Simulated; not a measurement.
Spin states of B2H2 (B=B). Each multiplicity (1, 3) was relaxed separately from this start (or a copy with other small noise):

```xyz
4

B     -0.7443     0.2410    -0.2614
B      0.7307     0.1952     0.2608
H     -1.7806    -0.2323    -0.6773
H      1.7942    -0.2040     0.6778
```

Charge 0. Energies are electronic, without zero-point terms. Only these multiplicities were tried. The multiplicity alone is fixed; the spatial state is the one that the search reached.

Results with r2SCAN/6-31G (unrestricted):

```json
[
 {"state": "broken-symmetry M_S = 0 state", "ΔE (kcal/mol)": "6.0", "<S²>": "1.00", "point group": "D∞h", "bonding": "same bonds", "Hessian": "minimum"},
 {"state": "triplet", "ΔE (kcal/mol)": "0.0", "<S²>": "2.01", "point group": "D∞h", "bonding": "same bonds", "Hessian": "minimum"}
]
```

- broken-symmetry M_S = 0 state: Bond lengths (Å): B1–B2 1.527, B1–H3 1.180, B2–H4 1.180; angles (°): B2–B1–H3 180.0, B1–B2–H4 180.0.
- triplet: Bonds (Å): B1–B2 1.523, B1–H3 1.180, B2–H4 1.180; angles (°): B2–B1–H3 180.0, B1–B2–H4 180.0.

broken-symmetry M_S = 0 state: With <S²> = 1.00, this M_S = 0 solution mixes singlet and triplet and is not a pure singlet.
